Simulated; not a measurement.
## Ligand exchange: AlH(CH3)I + C2H4S → AlH(CH3)(SH) + C2H3I

Species: AlH(CH3)I, singlet; C2H4S `C=CS`, singlet; AlH(CH3)(SH), singlet; C2H3I (vinyl iodide) `C=CI`, singlet. The partners trade I for SH: Al–I and C–SH bonds give way to Al–SH and C–I.

Shapes, held fixed at every level: PBE0-D4/def2-TZVP. Flexible molecules stand in one conformer, not always the lowest. Programs: an electronic-structure code. Electronic energies: no zero-point or thermal term.

(1) Estimate ΔE of this reaction.

Answers

(1) The highest level, CCSD(T)/def2-TZVPP, gives ΔE = +38.6 kJ/mol; the levels span +38.6 to +44.2. The column of differences is taken from that level and isn't an error. No measured value is set beside it here. For atoms past krypton def2 sets carry core potentials with scalar relativity. Outer-core shells of I are correlated, in sets that cover them unevenly. Core time is wall time times threads, on shared x86 and Arm servers, and rough.

```csv
level,kind,ΔE (kJ/mol),less CCSD(T)/def2-TZVPP,core time (sum over the molecules)
PBE-D4/def2-TZVPP,GGA,+42.5,+3.9,18 s
B3LYP-D4/def2-TZVPP,global hybrid,+42.1,+3.5,27 s
wB97M-V/def2-TZVPP,range-separated hybrid,+44.2,+5.6,73 s
B2PLYP/def2-TZVPP,double hybrid,+42.3,+3.7,39 s
MP2/def2-TZVPP,perturbation theory,+41.4,+2.8,–
CCSD/def2-TZVPP,coupled cluster or CI,+40.5,+1.9,–
CCSD(T)/def2-TZVPP,coupled cluster or CI,+38.6,0.0,4.6 min
```

Run times: 22 timed runs behind this (inputs of 6 to 8 atoms) needed 1.2 s to 2.4 min of wall time each (median 4.4 s), on 2 to 4 threads of AMD EPYC 7R13 or Arm Neoverse V1 (where recorded). Of these: PBE-D4/def2-TZVPP single point (4 runs), 1.2 to 3.5 s each; PBE0-D4/def2-TZVP vibrational analysis (2 runs), 34 s to 2.4 min each. This isn't a like-for-like benchmark. Some hosts were shared with other jobs. The program was a development build.
